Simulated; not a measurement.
In(H)2(Me)(SH2) (CH7InS), SMILES S.[InH2][CH3] (of its parts, which are bonded in the computed structure), neutral, multiplicity 1.

Geometry optimised at PBE-D3(BJ)/def2-SVP. The def2 effective core potentials stand for the cores of In; spin–orbit coupling is left out.

Two levels are set side by side: PBE/def2-SVPD and PBE0/def2-SVPD. Energy differences of separate SCF runs at the same geometry; the states with an electron removed or added have multiplicity 2 and 2. Differences are taken from unrounded values.

| quantity | PBE0 |
|---|---|
| vertical ionisation energy (eV) | 9.11 |
| vertical singlet–triplet gap (eV) | 5.24 |

What does PBE give, and how far is it from PBE0? (The exact figures need the calculation; the answer reports its results.)


```json
[
 {"quantity": "vertical ionisation energy (eV)", "PBE": "8.97", "PBE minus PBE0": "-0.15"},
 {"quantity": "vertical singlet–triplet gap (eV)", "PBE": "4.99", "PBE minus PBE0": "-0.26"}
]
```
